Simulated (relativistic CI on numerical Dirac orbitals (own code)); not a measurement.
# Level scheme of Md LXXXI

These numbers are calculated, not measured: Dirac-Coulomb-Breit CI, separate exchange-only KLI orbitals for each configuration, QED by a radiative potential, unscaled Slater integrals (own radial code, finite nucleus).

Configuration list (outside the closed core [Ne]): 3s2 3p6 3d3, 3s2 3p5 3d4, 3s 3p6 3d4, 3s2 3p6 3d2 4s, 3s2 3p6 3d2 4p, 3s2 3p6 3d2 4d, 3s2 3p5 3d3 4s, 3s2 3p6 3d2 4f, 3s2 3p5 3d3 4p, 3s2 3p6 3d 4s 4p, 3s 3p6 3d3 4s, 3s2 3p6 3d2 5s, 3s2 3p6 3d2 5p, 3s2 3p6 3d 4p 4d, 3s 3p6 3d3 4p, 3s2 3p6 3d2 5d, 3p6 3d4 4p, 3s2 3p6 3d2 5f, 3s2 3p6 3d2 6p, 3s2 3p6 3d2 6f, 3p6 3d5, 3p5 3d6, 3p5 3d5 4s, 3s2 3p6 3d 4s2, 3s2 3p6 4s2 4p, 3s2 3p6 4s2 4d, 3s2 3p6 3d 4s 4d, 3s2 3p6 4s 4p 4d, 3s2 3p6 4s 4d2, 3s2 3p5 3d 4s2 4d, 3s2 3p6 3d 4p2, 3s2 3p6 4s 4p2, 3s2 3p6 4p3, 3s2 3p6 4p2 4d, 3s2 3p5 3d 4s 4p2, 3p6 3d4 4s, 3p5 3d4 4s2, 3s 3p6 3d2 4s2, 3s 3p6 3d 4s2 4p, 3s 3p6 3d 4s2 4d. Double excitations out of closed p, d and f shells are left out; levels of such configurations are missing from the list, as are those of other unlisted configurations, and high levels can miss mixing partners. These lack a partner that the ground configuration has and come out too high: 3s2 3p5 3d3 4p.

The lowest level is 3s2 3p6 3d3 2D_3/2, with 44 % of that term; Hund's rules for 3s2 3p6 3d3 give 4F with J = 3/2, of which the calculation keeps J, while another term leads.

```
No.  Configuration  Term     J   E (Ry)    %  Landé g  Lifetime (s)
  1    3s2 3p6 3d3    2D   3/2   0.0000   44    0.751              
  2    3s2 3p6 3d3    4F   5/2  22.2977   77    1.047      3.34e-09
  3    3s2 3p6 3d3    4P   3/2  22.9614   38    1.130      4.29e-09
  4    3s2 3p6 3d3    2H   9/2  23.1717   51    1.004              
  5    3s2 3p6 3d3    2G   7/2  23.3599   51    1.012      6.01e-06
  6    3s2 3p6 3d3    4P   1/2  23.5596   55    1.741      1.18e-08
  7    3s2 3p6 3d3    2D   5/2  26.4105   54    1.175      6.13e-08
  8    3p5 3d4(1S)   2P°   3/2  32.2716   20    1.344      2.62e-11
  9    3s2 3p6 3d3    4F   7/2  45.4857   74    1.127      2.04e-09
 10    3s2 3p6 3d3    4F   9/2  45.9688   46    1.111      3.42e-09
 11    3s2 3p6 3d3    4P   3/2  46.7210   39    1.069      1.92e-09
 12    3s2 3p6 3d3    2H  11/2  46.8807  100    1.066      9.39e-09
 13    3s2 3p6 3d3    2P   1/2  47.0370   55    1.550      2.81e-09
 14    3s2 3p6 3d3    4P   5/2  47.0547   46    1.321      3.28e-09
 15    3s2 3p6 3d3    2F   7/2  48.0438   73    1.058      7.34e-09
 16    3s2 3p6 3d3    2F   5/2  48.2529   50    1.056      5.25e-09
 17    3s2 3p6 3d3    2D   3/2  50.6720   86    0.827      4.68e-09
 18    3p5 3d4(3P)   4D°   5/2  53.8420   31    1.427      2.37e-11
 19    3p5 3d4(5D)   4P°   1/2  54.6893   27    1.668      1.06e-11
 20    3p5 3d4(3P)   2D°   3/2  54.7609   25    1.298      3.53e-11
 21    3p5 3d4(3F)   4F°   9/2  54.8539   26    1.149      3.12e-11
 22    3p5 3d4(3F)   2F°   7/2  54.9517   27    1.152      2.67e-11
 23    3p5 3d4(1G)   2H°  11/2  55.1051   32    1.113      5.35e-11
 24    3s2 3p5 3d4   2F°   7/2  55.6510   21    1.117      1.96e-11
 25    3p5 3d4(3F)   2F°   5/2  56.2960   24    1.042      1.45e-11
 26    3p5 3d4(3F)   4D°   3/2  56.9144   21    1.328      1.55e-11
 27    3p5 3d4(3F)   2G°   9/2  57.0930   33    1.095      5.52e-11
 28    3p5 3d4(3F)   4D°   5/2  57.1504   23    1.219      3.37e-11
 29    3p5 3d4(1F)   2F°   7/2  57.6285   25    1.113      3.28e-11
 30    3p5 3d4(5D)   4D°   1/2  59.5618   41    0.542      1.93e-13
 31    3p5 3d4(1G)   2F°   5/2  59.9633   41    0.869      1.75e-13
 32    3p5 3d4(1F)   2D°   3/2  60.6685   40    0.825      1.58e-13
 33    3s2 3p6 3d3    2G   9/2  69.2926   46    1.165      1.86e-09
 34    3s2 3p6 3d3    2P   3/2  70.9439   47    1.163      1.81e-09
 35    3s2 3p6 3d3    2D   5/2  72.0483   56    1.166      1.70e-09
 36    3p5 3d4(5D)   6D°   7/2  76.4690   29    1.366      1.15e-11
 37    3p5 3d4(5D)   6D°   9/2  76.5363   26    1.226      3.09e-11
 38    3p5 3d4(3F)   4G°  11/2  77.0849   33    1.177      2.78e-11
 39    3p5 3d4(5D)   4P°   1/2  77.1930   32    1.572      2.60e-11
 40    3p5 3d4(5D)   4F°   3/2  77.2620   23    1.333      7.30e-12
 41    3p5 3d4(3H)   4I°  13/2  77.4293   45    1.130      3.93e-11
 42    3p5 3d4(5D)   6P°   5/2  77.5013   24    1.348      2.18e-11
 43    3p5 3d4(1I)   2K°  15/2  77.6005   57    1.099      2.22e-05
 44    3p5 3d4(3G)   4G°  11/2  77.8291   31    1.122      5.87e-11
 45    3s2 3p5 3d4   4F°   7/2  77.8716   21    1.054      6.24e-12
 46    3s2 3p5 3d4   2G°   9/2  78.0910   29    1.148      2.28e-11
 47    3p5 3d4(3F)   4F°   7/2  78.2902   26    1.233      7.37e-12
 48    3p5 3d4(3G)   4F°   5/2  78.5082   22    1.075      9.98e-12
 49    3p5 3d4(3G)   2H°   9/2  78.5845   40    1.059      7.27e-12
 50    3p5 3d4(3D)   4D°   5/2  78.7427   36    1.234      2.17e-12
 51    3p5 3d4(1I)   2I°  13/2  78.7662   57    1.073      4.84e-11
 52    3p5 3d4(3D)   4P°   3/2  78.8005   27    1.379      4.38e-12
 53    3p5 3d4(3P)   4D°   7/2  79.0911   34    1.155      2.35e-12
 54    3p5 3d4(1G)   2H°  11/2  79.1323   56    1.078      2.12e-12
 55    3p5 3d4(1G)   2G°   9/2  79.1713   36    1.107      2.35e-12
 56    3p5 3d4(1G)   2F°   5/2  79.2565   36    1.003      2.83e-12
 57    3p5 3d4(3F)   2D°   3/2  79.7126   36    0.886      2.33e-12
 58    3p5 3d4(3H)   4G°   7/2  80.4451   26    1.122      5.15e-13
 59    3p5 3d4(3F)   4G°  11/2  80.5273   46    1.135      9.99e-13
 60    3p5 3d4(3D)   2D°   3/2  80.8222   25    1.250      6.05e-13
 61    3p5 3d4(3H)   2H°   9/2  80.9299   31    1.075      6.17e-13
 62    3p5 3d4(1G)   2F°   5/2  81.2005   36    1.104      8.88e-13
 63    3p5 3d4(3F)   4D°   1/2  81.2859   55    0.720      4.34e-12
 64    3p5 3d4(3F)   4D°   3/2  81.5661   26    1.008      1.52e-12
 65    3p5 3d4(5D)   4F°   5/2  81.5854   29    1.126      1.26e-12
 66    3p5 3d4(3F)   2G°   7/2  81.6591   28    1.091      4.47e-12
 67    3p5 3d4(1G)   2H°  11/2  81.8091   50    1.080      8.55e-13
 68    3p5 3d4(3F)   4F°   9/2  82.3938   44    1.156      1.70e-12
 69    3p5 3d4(3F)   4D°   3/2  82.7196   32    1.009      1.83e-13
 70    3p5 3d4(3G)   2G°   7/2  82.9341   29    1.070      3.64e-13
```

Energies count from the lowest computed level; ° marks odd parity; lifetimes are radiative, by E1, M1, E2, M2, E3 decay to levels of this space only; some are left blank where a channel outside the calculation adds to the decay or the decay crosses a small, uncertain gap. Percentages are summed over parent terms; the parents shown are those of the largest component, closed shells are left out there.

The mean weight of the leading LS term, summed over parents, in these 70 levels is 39 %, and that of the leading jj configuration (from the same eigenvectors) 99 %, so jj coupling describes them better and the LS labels are nominal.

At this charge energies of transitions that change n are usually good to better than 1 %, and those within a shell (Δn = 0) to a few per cent.

LS names give the leading component of a level, which can be under half, so a name can repeat, a term be missing and a line seem to break the LS rules.

Run time: the run behind this needed 4.6 s of wall time on one thread of Intel Xeon Platinum 8375C (Ice Lake). The host was shared with other jobs.
